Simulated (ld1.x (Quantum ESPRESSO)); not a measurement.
## Configuration tests for dysprosium (Dy) (TM)

Dy (Z = 66), norm-conserving Troullier–Martins (Kleinman–Bylander form), made with ld1.x (Quantum ESPRESSO) 7.5 (PBE, fully relativistic). Core [Kr] 4d10 4f9, reference 5s2 5p6 5d1 6s2 6p0. Waves: 5s (bound): rc 1.85 bohr; 5p (bound): rc 2.20 bohr; 5d (bound): rc 2.80 bohr. Local part: the d channel. Core correction: Bessel-smoothed model core, default radius (core density twice the valence density).

Open shells are filled in proportion to 2j + 1 (rel_dist='average').

Occupied shells without a wave of their own: 6s. They enter only through the test configuration that unscreens the potential, and ld1.x also counts them in the model core charge.

Energies are relative to the spin-unpolarised reference configuration 5s2 5p6 5d1 6s2 6p0; without spin polarisation the order of configurations can differ from experiment. The d channel is local and has no spin–orbit splitting in the pseudo-atom.

ld1.x takes every shell without a wave as core, so the model core holds the 6s electrons as well and exchange and correlation see them twice. This cancels in the reference configuration, but the file is broken for other ones, and its errors say nothing about a proper core correction.

```tsv
valence configuration	charge	ΔE all-electron (eV)	error AE − PS (meV)
5s2 5p6 5d1 6s1 6p0	+1	6.842	+451
5s2 5p6 5d1 6s0 6p0	+2	19.272	+915
5s2 5p6 5d0 6s0 6p0	+3	39.175	+1180
5s2 5p6 5d0 6s2 6p0	+1	5.841	-37
5s2 5p6 5d1 6s0 6p1	+1	10.578	+4037
5s2 5p6 5d1.5 6s1.5 6p0	0	1.018	+197
5s2 5p6 5d2 6s0 6p0	+1	8.335	+738
```

Levels in the configuration 5s2 5p6 5d1 6s0 6p1:

```json
{"level": "5s j=1/2", "all-electron (eV)": "-60.494", "pseudo (eV)": "-56.893"}
{"level": "5p j=1/2", "all-electron (eV)": "-39.777", "pseudo (eV)": "-36.476"}
{"level": "5p j=3/2", "all-electron (eV)": "-34.773", "pseudo (eV)": "-31.660"}
{"level": "5d j=3/2", "all-electron (eV)": "-9.486", "pseudo (eV)": "-7.405"}
{"level": "5d j=5/2", "all-electron (eV)": "-9.131", "pseudo (eV)": "-7.405"}
{"level": "6p j=1/2", "all-electron (eV)": "-6.787", "pseudo (eV)": "-6.101"}
{"level": "6p j=3/2", "all-electron (eV)": "-6.341", "pseudo (eV)": "-9.286"}
```

These tests converged, but a pseudo level misses the all-electron one widely, so the file describes the atom poorly there or has found another state: 5s2 5p6 5d1 6s0 6p0: empty 6p by 3.2 eV (a node warning on the way); 5s2 5p6 5d1 6s0 6p1: 5p by 3.3 eV.

Note: ghost state, extra bound levels that the all-electron valence spectrum of the same l lacks: p3/2 at -4.9 eV. A true bound ghost makes a file unfit for plane-wave use. The potential misses its own reference levels by up to 0.4 eV.

Timing: the run behind this took 4.2 s (wall time) on one thread (processor not recorded).
